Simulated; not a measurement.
Ligand exchange through a proton shuttle

Start structure (BH4OF3, singlet), relaxed at PBE0-D4/def2-TZVP:

```json
{"atom": "B1", "x (Å)": "-0.5022", "y (Å)": "-0.8243", "z (Å)": "0.0622"}
{"atom": "H2", "x (Å)": "-1.3051", "y (Å)": "0.0622", "z (Å)": "-0.2080"}
{"atom": "F3", "x (Å)": "-0.6527", "y (Å)": "-1.9683", "z (Å)": "-0.6351"}
{"atom": "F4", "x (Å)": "-0.2560", "y (Å)": "-0.9900", "z (Å)": "1.3925"}
{"atom": "H5", "x (Å)": "0.9576", "y (Å)": "0.7635", "z (Å)": "-0.2995"}
{"atom": "O6", "x (Å)": "0.9376", "y (Å)": "-0.1878", "z (Å)": "-0.5234"}
{"atom": "H7", "x (Å)": "-0.8016", "y (Å)": "1.5957", "z (Å)": "0.1570"}
{"atom": "F8", "x (Å)": "-0.0611", "y (Å)": "2.1712", "z (Å)": "0.1438"}
{"atom": "H9", "x (Å)": "1.6834", "y (Å)": "-0.6223", "z (Å)": "-0.0893"}
```

The step: BHF₂ ([F][BH][F]) + H₂O + HF → BHOF₂ ([OH][B]([F])[F]) + HF + H₂; bonds formed: H2–H7, H5–F8; dative contacts that become bonds: B1–O6; bonds broken: B1–H2, H5–O6, H7–F8. Computed with an electronic-structure code (basis: def2-TZVPP and def2-QZVPP); correlated methods freeze the cores. Extrapolation: Hartree–Fock as exp(−7.88 √X), correlation as X^−2.97. Energies below are by CCSD(T) at an estimated basis limit (MP2 extrapolated from triple and quadruple zeta, plus CCSD(T) − MP2 in triple zeta).

Question: What are the electronic barrier and the energy of the step, from the start structure to the end structure? (Judge from chemistry; the value comes from the calculation.)

Answer: By the calculation: Barrier 80.7 kJ/mol; step energy -77.6 kJ/mol (downhill); reverse barrier, their difference, 158.3 kJ/mol. Barrier and step energy count from the start structure, the reverse barrier from the end structure.

The saddle point: One imaginary mode of 1251i cm⁻¹.
| pair | start (Å) | saddle (Å) | end (Å) |
| --- | --- | --- | --- |
| B1–O6 | 1.68 | 1.50 | 1.36 |
| H2–H7 | 1.65 | 0.94 | 0.75 |
| H5–F8 | 1.79 | 1.16 | 0.93 |
| B1–H2 | 1.23 | 1.40 | 3.21 |
| H5–O6 | 0.98 | 1.18 | 1.76 |
| H7–F8 | 0.94 | 1.24 | 2.77 |

Zero-point energy (harmonic, PBE0-D4): ZPE is 149.9 kJ/mol at the start and 137.6 kJ/mol at the saddle, so the barrier goes from 80.7 to 68.4 kJ/mol.

T1 diagnostic: at most 0.012.

Labels in which every atom is bracketed show which atoms are joined, not bond orders.

For scale, one of the runs: CCSD(T)/def2-TZVPP, 211 basis functions (an equivalent command: `dft run in.yaml --threads 4`). The run took 110 s on 4 CPU threads (shared host), with 3.4 GiB of host memory at its peak.
